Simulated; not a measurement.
Results of a calculation; reference values are marked as such.
All-electron atom: the bohrium ion Bh+ in [Rn] 5f14 6d4 7s2.

Level of theory: Dirac Kohn-Sham, LDA (Slater exchange, Perdew-Wang correlation), spin-unpolarised, spherical densities, point nucleus; open shells fill j = l - 1/2 first (a radial shooting solver on a logarithmic mesh with Libxc functionals).

Energy parts (hartree):
| part | energy |
|---|---|
| total | -41864.6769 |
| kinetic | 57826.9047 |
| electron-nucleus | -114186.9070 |
| Hartree | 15116.8402 |
| exchange-correlation | -621.5148 |

Orbitals (lengths in bohr, moments of r in powers of bohr; <r^-3> diverges for s and p1/2):
| orbital | occ. | eigenvalue (hartree) | <r> | <r^-3> | <r^2> | <1/r> | small-component weight |
|---|---|---|---|---|---|---|---|
| 1s1/2 | 2 | -6249.265 | 0.01063 | - | 0.0001636 | 169.6 | 1.85e-01 |
| 2s1/2 | 2 | -1242.276 | 0.04376 | - | 0.002348 | 44.57 | 4.51e-02 |
| 2p1/2 | 2 | -1202.190 | 0.03452 | - | 0.001553 | 44.27 | 4.52e-02 |
| 2p3/2 | 4 | -893.0780 | 0.04707 | 62040 | 0.002706 | 27.21 | 3.52e-02 |
| 3s1/2 | 2 | -328.3186 | 0.1154 | - | 0.01543 | 15.73 | 1.57e-02 |
| 3p1/2 | 2 | -310.4055 | 0.1074 | - | 0.01363 | 15.56 | 1.57e-02 |
| 3p3/2 | 4 | -236.4189 | 0.1298 | 16480 | 0.01963 | 11.01 | 1.27e-02 |
| 3d3/2 | 4 | -210.3982 | 0.1109 | 2978 | 0.01444 | 10.92 | 1.26e-02 |
| 3d5/2 | 6 | -197.0932 | 0.1171 | 2062 | 0.01598 | 10.19 | 1.20e-02 |
| 4s1/2 | 2 | -91.26432 | 0.2481 | - | 0.06975 | 6.701 | 6.04e-03 |
| 4p1/2 | 2 | -82.92246 | 0.2445 | - | 0.06834 | 6.564 | 5.93e-03 |
| 4p3/2 | 4 | -62.22939 | 0.2862 | 4716 | 0.09310 | 5.010 | 4.78e-03 |
| 4d3/2 | 4 | -49.76764 | 0.2782 | 826.6 | 0.08917 | 4.843 | 4.56e-03 |
| 4d5/2 | 6 | -46.28467 | 0.2896 | 552.9 | 0.09637 | 4.582 | 4.31e-03 |
| 4f5/2 | 6 | -29.86881 | 0.2697 | 147.9 | 0.08414 | 4.361 | 3.96e-03 |
| 4f7/2 | 8 | -28.86451 | 0.2750 | 135.2 | 0.08735 | 4.264 | 3.86e-03 |
| 5s1/2 | 2 | -22.63370 | 0.4957 | - | 0.2751 | 3.076 | 2.22e-03 |
| 5p1/2 | 2 | -19.06523 | 0.5072 | - | 0.2894 | 2.953 | 2.10e-03 |
| 5p3/2 | 4 | -13.34347 | 0.5921 | 1294 | 0.3937 | 2.347 | 1.64e-03 |
| 5d3/2 | 4 | -8.30359 | 0.6345 | 200.4 | 0.4570 | 2.136 | 1.41e-03 |
| 5d5/2 | 6 | -7.47950 | 0.6616 | 130.9 | 0.4967 | 2.027 | 1.31e-03 |
| 6s1/2 | 2 | -3.90807 | 1.052 | - | 1.236 | 1.314 | 5.93e-04 |
| 6p1/2 | 2 | -2.74122 | 1.146 | - | 1.472 | 1.190 | 4.98e-04 |
| 6p3/2 | 4 | -1.71512 | 1.401 | 214.3 | 2.208 | 0.9294 | 3.33e-04 |
| 5f5/2 | 6 | -1.70676 | 0.8224 | 23.09 | 0.7987 | 1.595 | 8.56e-04 |
| 5f7/2 | 8 | -1.55646 | 0.8449 | 20.56 | 0.8445 | 1.550 | 8.17e-04 |
| 7s1/2 | 2 | -0.55021 | 2.702 | - | 8.186 | 0.4703 | 8.64e-05 |
| 6d3/2 | 4 | -0.50781 | 1.992 | 17.13 | 4.617 | 0.6467 | 1.60e-04 |
| 6d5/2 | 0 | -0.44099 | 2.142 | 10.23 | 5.355 | 0.5985 | 1.37e-04 |

The highest occupied level is 6d3/2 at -13.818 eV. The density falls to 0.001 e/bohr^3 at r = 4.36 bohr. Summed over all electrons, <r^2> = 71.25 bohr^2, which gives a Langevin (diamagnetic) susceptibility term of -56.4 x 10^-6 cm^3/mol.

The run behind this took 0.3 s (wall time) on one thread (processor not recorded).
